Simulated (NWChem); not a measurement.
Species: C₂H₁₀BNO; SMILES of its parts CB(C)O.N

```xyz
15

B      0.1360     0.0520    -0.0723
C      1.1167    -1.0848     0.5220
H      0.9926    -1.2733     1.6036
H      2.1644    -0.7733     0.3767
H      1.0079    -2.0514    -0.0028
C      0.1842     1.4870     0.6741
H      0.0131     1.4262     1.7634
H     -0.5460     2.2170     0.2730
H      1.1816     1.9417     0.5477
O      0.1633     0.0973    -1.5105
H      0.0772     0.9993    -1.8259
N     -1.4357    -0.5636     0.2512
H     -2.1542     0.0896    -0.0623
H     -1.5924    -0.7747     1.2367
H     -1.5382    -1.4239    -0.2885
```
Atoms are numbered in this order, from 1.

Program: NWChem. Pople sets run with spherical d functions. The geometry was optimised at PBE0/def2-SVP. Static field.

Q: Taking B3LYP/def2-SVPD as the yardstick, which of these has the fewest basis functions while keeping “isotropic polarisability (bohr³)” within 2 % of it: B3LYP/6-31G*; B3LYP/def2-SVP; B3LYP/6-31+G*?

A: none of them.
| level | basis functions | isotropic polarisability (bohr³) |
|---|---|---|
| B3LYP/6-31G* | 90 | 46.3 |
| B3LYP/6-31+G* | 110 | 56.3 |
| B3LYP/def2-SVP | 120 | 48.8 |
| B3LYP/def2-SVPD | 183 | 59.9 |

The yardstick is one finite set, not the basis-set limit.
